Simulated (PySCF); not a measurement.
An unknown is described by computed data only.

Elements present: C, F and H. Monoisotopic mass: 146.0155 u.

* Triplet: lowest triplet excitation (Tamm–Dancoff): 4.48 eV [TDA wB97X-D/def2-SVPD]
* Polarisability: 52.9 au [wB97X-D/def2-SVPD]
* XPS: C1s 291.5, C1s 291.7, C1s 296.6, C1s 298.8, F1s 693.7 (×2), F1s 694.5 (×3) eV [ΔSCF SCAN, pcX-2 on the ionised atom, pcseg-1 elsewhere, spin-free X2C]
* 1H NMR: chemical shifts (computed TMS as zero) by class: 6.36 (1 H), 6.18 (1 H), 6.12 (1 H) ppm [GIAO PBE0/pcSseg-1]
* Rotational structure: rotational constants A, B, C: 2.307, 1.442, 1.320 GHz [PBE0-D3(BJ)/def2-SVP]
* NMR, other nuclei: isotropic shieldings of nuclei other than C and H, by class: 275 (3 F), 317 (2 F) ppm [GIAO PBE0/pcSseg-1]
* UV, first state: lowest singlet excitation: 7.64 eV (162 nm, f = 0.418) [TDDFT wB97X-D/def2-SVPD]
* Dipole: 2.53 D [wB97X-D/def2-SVPD]
* 13C NMR: chemical shifts (computed TMS as zero) by class: 135.7 (1 C), 134.8 (1 C), 124.7 (1 C), 115.5 (1 C) ppm [GIAO PBE0/pcSseg-1]
* Valence photoelectron: vertical ionisation energy: 11.22 eV [ΔSCF wB97X-D/def2-SVPD]

Gas-phase values; electronic properties from PySCF, density fitting. Levels stand in brackets. Geometry: PBE0-D3(BJ)/def2-SVP, one conformer, isolated molecule. Each NMR value is the plain mean over a class of atoms that symmetry, rotation or inversion makes alike.

Problem. Which formula fits the mass and the elements?

Solution. C4H3F5 (calculated 146.0155). No other formula that holds each of these elements comes within 0.0003 u with a fitting electron parity and a possible valence count.

Problem. Propose a structure and show how it fits.

Solution. Numbering: `[CH2:1]=[CH:2][C:3]([F:4])([F:5])[C:6]([F:7])([F:8])[F:9]`. Its formula, C4H3F5, gives 1 degree of unsaturation: 0 rings and 1 π bond in the structure found. 4 carbons fall into 4 classes; from least to most shielded: alkene CH carbon [C2] (135.7 ppm), terminal =CH2 carbon [C1] (134.8 ppm), CF3 carbon [C6] (124.7 ppm), CF2 carbon [C3] (115.5 ppm). Hydrogen classes from least to most shielded: 1 H on a terminal =CH2 carbon, C1 (6.36 ppm), 1 H on an alkene CH carbon, C2 (6.18 ppm), 1 H on a terminal =CH2 carbon, C1 (6.12 ppm). The other shieldings belong to: 275 ppm, fluorine of a CF3 group [F7/F8/F9]; 317 ppm, fluorine of a CF2 group [F4/F5]. The core levels belong to: C1s 291.5 eV, terminal =CH2 carbon [C1]; C1s 291.7 eV, alkene CH carbon [C2]; C1s 296.6 eV, CF2 carbon [C3]; C1s 298.8 eV, CF3 carbon [C6]; F1s 693.7 eV, fluorine of a CF2 group [F4/F5]; F1s 694.5 eV, fluorine of a CF3 group [F7/F8/F9]. One atom of each topological class was ionised and stands for its class. The first electron is taken from the HOMO, whose largest Löwdin shares are 0.40 on the alkene CH carbon, 0.38 on the terminal =CH2 carbon and 0.05 on the CF2 carbon. The optimised geometry has point group C1 and is an asymmetric top. Structure: 3,3,4,4,4-pentafluorobut-1-ene, `C=CC(F)(F)C(F)(F)F`. The assignments are read from this structure; whether some other isomer fits the data as well wasn't checked.

Shape of the structure used: `[CH2:1]=[CH:2][C:3]([F:4])([F:5])[C:6]([F:7])([F:8])[F:9]`: C1–C2–C3–F4 132°, C2–C3–C6–F7 -53°.

Run times: 4 timed runs behind this (inputs of 12 atoms) took 17 to 78 s of wall time each, on one thread (processor not recorded). For example: PBE0/pcSseg-1 NMR shielding, 17 s; PBE0-D3(BJ)/def2-SVP geometry optimisation, 74 s; TDDFT wB97X-D/def2-SVPD, 78 s. The times give a sense of scale, and aren't a controlled comparison.
